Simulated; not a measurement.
# Energy profile

The step: C₃H₉B ([CH3][B]([CH3])[CH3]) + Si₂NH₇ ([SiH3][NH][SiH3]) → C₂H₁₂BNSi₂ ([CH3][B]([CH3])[N]([SiH3])[SiH3]) + CH₄; bonds formed: C2–H5; dative contacts that become bonds: B1–N6; bonds broken: B1–C2, H5–N6 (atoms numbered as in the saddle structure below).

B1  (-0.393, -0.608, -0.028)
C2  (0.998, -1.635, 0.518)
C3  (-0.785, -1.073, -1.500)
C4  (-1.530, -0.708, 1.083)
H5  (0.937, -0.265, 0.307)
N6  (0.383, 0.873, -0.013)
Si7  (0.989, 1.500, -1.524)
Si8  (0.157, 1.907, 1.375)
H9  (1.353, -1.545, 1.549)
H10  (0.386, -2.534, 0.467)
H11  (1.846, -1.785, -0.157)
H12  (0.038, -1.076, -2.222)
H13  (-1.574, -0.432, -1.907)
H14  (-1.187, -2.091, -1.479)
H15  (-2.365, -0.044, 0.839)
H16  (-1.936, -1.724, 1.117)
H17  (-1.208, -0.467, 2.102)
H18  (1.946, 0.530, -2.120)
H19  (-0.096, 1.766, -2.501)
H20  (1.706, 2.771, -1.250)
H21  (1.004, 3.114, 1.202)
H22  (-1.255, 2.334, 1.537)
H23  (0.588, 1.192, 2.605)
(Å)

Electronic energies by CCSD(T) at an estimated basis limit (MP2 extrapolated from triple and quadruple zeta, plus CCSD(T) − MP2 in triple zeta), on PBE0-D4/def2-TZVP structures; C3H16BNSi2, singlet; no counterpoise correction. Program: an electronic-structure code. Basis: def2-TZVPP and def2-QZVPP. Cores are frozen in the correlated methods. Extrapolation: Hartree–Fock as exp(−7.88 √X), correlation as X^−2.97.

Question: Give the profile in kJ/mol, counted from the separated reactants. (Judge from chemistry; the value comes from the calculation.)

Answer: The calculation gives:
```csv
point,kJ/mol
"separated: C3H9B (linked as [CH3][B]([CH3])[CH3]; B1, C2, C3, C4, H9, H10, H11, H12, H13, H14, H15, H16, H17; singlet) + Si2NH7 (linked as [SiH3][NH][SiH3]; H5, N6, Si7, Si8, H18, H19, H20, H21, H22, H23; singlet)",0.0
start structure,-26.9
saddle,99.9
end structure,-120.4
"separated: C2H12BNSi2 (linked as [CH3][B]([CH3])[N]([SiH3])[SiH3]; B1, C3, C4, N6, Si7, Si8, H12, H13, H14, H15, H16, H17, H18, H19, H20, H21, H22, H23; singlet) + CH4 (C2, H5, H9, H10, H11; singlet)",-114.8
```

T1 diagnostic: at most 0.012.

The step is the kind of exchange with an N–H group that builds nitride films in atomic layer and chemical vapour deposition. Here a small cluster stands in for the surface site.

For scale, one of the runs: CCSD(T)/def2-TZVPP, 463 basis functions, launched by `dft run in.yaml --threads 4 --pin off --events-out ev --progress --plain --max-ram 66560MiB --backend cuda --devices 0, --max-vram 37GiB`. Time: 29 s of wall clock on 4 CPU threads of an AMD EPYC 7R13 and a share of one NVIDIA H100; the host was shared. Peak host memory: 1.2 GiB.
